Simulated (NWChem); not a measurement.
```tsv
	SMILES	formula	geometry optimised at
A	[Mg]([CH3])[CH3]	C2H6Mg	B3LYP/6-31G* (spherical d)
B	F[As](F)F	AsF3	PBE0/def2-SVP
C	[F][Bi]([F])[Br]	BiBrF2	PBE0/def2-SVP
D	[F][Bi]([F])[F]	BiF3	PBE0/def2-SVP
```

Q: Rank by vertical ionisation energy (ΔSCF), lowest first, as NWChem gives it at PBE/def2-SVP; def2 core potentials past Kr.

A: A (8.31 eV), C (10.55 eV), D (11.62 eV), B (12.05 eV)
